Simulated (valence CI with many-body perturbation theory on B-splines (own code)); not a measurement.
Values are calculated unless marked as measured or tabulated.
## Hyperfine factors and g values of Sg¹⁰⁰⁺

Level of theory: valence CI with perturbative core correlation (CI+MBPT): four valence electrons over a frozen Dirac-Fock core [He], radial functions for each j: 11 s, 11 p, 10 d, 8 f, 5 g, 2 h, with the one-electron correlation potential Σ1 (screened to all orders), the two-electron term Σ2, the three-electron term Σ3, Breit, model QED; selected single and double excitations, second order for the rest, scaled by the run's own slope (own B-spline code, finite nucleus).

The last digits are not significant, and no measured levels were compared; by estimate large intervals hold to a few tenths of a per cent, small ones and those within an open d or f shell to about a per cent. Among the levels kept, up to 1400 cm⁻¹ of a level comes from second order outside the variational space, and about a tenth of that is noise between levels of different J, which matters for small intervals.

A/g_I is the dipole constant over the nuclear g factor μ/I (μ in nuclear magnetons, uniformly magnetised nucleus), B/Q the quadrupole constant per barn. Both hold the static response of the core; the bare values leave it out. Large factors of s and p1/2 electrons are usually good to 5 to 10 %; those of open d and f shells near neutrality can be off by tens of per cent, and small factors of p3/2, d and f electrons come from cancelling terms and can be off by a factor of two or in sign, in half-filled shells by more. B is blank for J = 1/2, where it vanishes, and for nearly pure S terms. Energies count from the lowest level. Levels with J = 0 are left out.

Levels are named by their leading jj configuration (3d3/2^4 stands for four electrons in 3d with j = 3/2), which in mixed levels can hold well under half, so a name can repeat and another be missing. Letters in brackets count levels of one name in rising energy.

```tsv
Level	E (eV)	g	A/g_I (MHz)	A/g_I bare	B/Q (MHz/b)	B/Q bare
(2s^2 2p1/2 2p3/2) J=1	8271	1.435	-1.32e+07	-1.31e+07	3020000	3020000
(2s^2 2p1/2 2p3/2) J=2	8282	1.080	1.88e+07	1.88e+07	5910000	5920000
(2s 2p1/2^2 2p3/2) J=2	8817	1.421	4.52e+07	4.48e+07	5950000	5960000
(2s 2p1/2^2 2p3/2) J=1	8967	1.094	-3.97e+07	-3.92e+07	3170000	3180000
(2s^2 2p3/2^2) J=2	16649	1.254	2810000	2860000	125000	125000
(2s 2p1/2 2p3/2^2) J=2 [a]	17062	1.509	2.92e+07	2.90e+07	389000	390000
(2s 2p1/2 2p3/2^2) J=3	17102	1.242	4.19e+07	4.17e+07	-8210	-8270
(2s 2p1/2 2p3/2^2) J=2 [b]	17275	0.996	-4190000	-3930000	-276000	-276000
(2s 2p1/2 2p3/2^2) J=1 [a]	17276	1.274	-5.10e+07	-5.05e+07	-1400000	-1400000
(2s 2p1/2 2p3/2^2) J=1 [b]	17283	1.218	1.15e+08	1.14e+08	1080000	1080000
(2p1/2^2 2p3/2^2) J=2	17853	1.258	2650000	2780000	122000	122000
(2s 2p3/2^3) J=2	25551	1.406	4.56e+07	4.53e+07	-6110000	-6120000
(2s 2p3/2^3) J=1	25702	1.104	-4.01e+07	-3.96e+07	-2870000	-2870000
(2s^2 2p1/2 3s) J=1	25943	1.249	5.88e+07	5.85e+07	-27200	-27200
(2s^2 2p1/2 3p1/2) J=1	26088	0.581	4.40e+07	4.40e+07	-6100	-6100
(2p1/2 2p3/2^3) J=1	26189	1.435	-1.35e+07	-1.33e+07	-3020000	-3020000
(2p1/2 2p3/2^3) J=2	26201	1.077	1.89e+07	1.89e+07	-6160000	-6170000
(2s 2p1/2^2 3s) J=1	26458	1.928	1.12e+08	1.11e+08	4910	4920
(2s 2p1/2^2 3p1/2) J=1	26624	1.260	9.69e+07	9.61e+07	-8920	-8920
(2s^2 2p1/2 3p3/2) J=2	28576	1.111	1.75e+07	1.75e+07	1980000	1980000
(2s^2 2p1/2 3p3/2) J=1	28579	1.488	-1.57e+07	-1.56e+07	1000000	1000000
(2s^2 2p1/2 3d3/2) J=2	28677	0.710	1.72e+07	1.72e+07	386000	388000
(2s^2 2p1/2 3d3/2) J=1	28705	0.821	-1.62e+07	-1.62e+07	190000	191000
(2s 2p1/2^2 3p3/2) J=2	29094	1.448	4.32e+07	4.28e+07	1960000	1960000
(2s 2p1/2^2 3p3/2) J=1	29109	1.148	-4.22e+07	-4.18e+07	1010000	1010000
(2s 2p1/2^2 3d3/2) J=1	29199	0.480	-4.28e+07	-4.23e+07	186000	186000
(2s 2p1/2^2 3d3/2) J=2	29202	1.054	4.37e+07	4.33e+07	366000	367000
(2s^2 2p1/2 3d5/2) J=3	29222	1.065	1.14e+07	1.13e+07	355000	356000
(2s^2 2p1/2 3d5/2) J=2	29223	1.276	-1.02e+07	-1.02e+07	319000	321000
(2s 2p1/2^2 3d5/2) J=3	29729	1.292	2.91e+07	2.88e+07	349000	350000
(2s 2p1/2^2 3d5/2) J=2	29752	1.043	-2.87e+07	-2.84e+07	281000	282000
(2s^2 2p3/2 3s) J=2	34360	1.430	1.48e+07	1.48e+07	6120000	6120000
```

Cost: the calculation behind this took 2.3 min (wall time) on one thread of Intel Xeon Platinum 8259CL (Skylake/Cascade Lake). The host was shared with other jobs, which can slow a run.
